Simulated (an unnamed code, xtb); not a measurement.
One start, two levels: C2H9NSi2 (intended: SMILES N[C@@H]1C[SiH2][SiH2]1), force-field geometry of the drawing.

```xyz
14

N     -1.1382    -0.3698     1.5809
C      0.1105     0.0157     0.9242
C     -0.0868     1.1491    -0.1108
Si     0.4452     0.2533    -1.6675
Si     0.7313    -1.3525    -0.2012
H     -1.4663     0.4411     2.1538
H     -1.8726    -0.5556     0.8587
H      0.8839     0.2804     1.6774
H      0.5901     2.0047     0.0961
H     -1.1422     1.4862    -0.1922
H      1.7094     0.7706    -2.2116
H     -0.6772     0.0016    -2.5830
H     -0.2344    -2.4506    -0.3560
H      2.1470    -1.6740     0.0312
```
Charge 0, spin multiplicity 1.

With GFN2-xTB (xtb 6.7.1) the first stationary point (minimum) lies 0.55 eV below the start; the intended bonds are there; point group C1.

### Question
What does PBE0/def2-TZVP, restricted (unnamed code) give from the same start?

### Answer
The same connectivity: the first stationary point (minimum) lies 0.64 eV below the start; the intended bonds are there; point group C1.
Bonds (Å): N1–C2 1.446, N1–H6 1.014, N1–H7 1.012, C2–C3 1.559, C2–Si5 1.917, C2–H8 1.099, C3–Si4 1.907, C3–H9 1.093, C3–H10 1.097, Si4–Si5 2.326, Si4–H11 1.489, Si4–H12 1.487, Si5–H13 1.493, Si5–H14 1.487; angles (°): C2–N1–H6 111.3, C2–N1–H7 111.0, H6–N1–H7 107.3, N1–C2–C3 119.3, N1–C2–Si5 118.6, N1–C2–H8 107.7, C3–C2–Si5 98.0, C3–C2–H8 107.3, Si5–C2–H8 104.7, C2–C3–Si4 98.8, C2–C3–H9 114.2, C2–C3–H10 109.4, Si4–C3–H9 118.8, Si4–C3–H10 107.5 (the first ones only).  Bonds are judged by distance (1.2 times the sum of covalent radii, 1.32 for bridging hydrogen, 1.5 where pieces are held stiffly; atoms across a flat four-ring of two O, N, S or halogen bridges, and doubly bridged s-block atoms, are not joined).
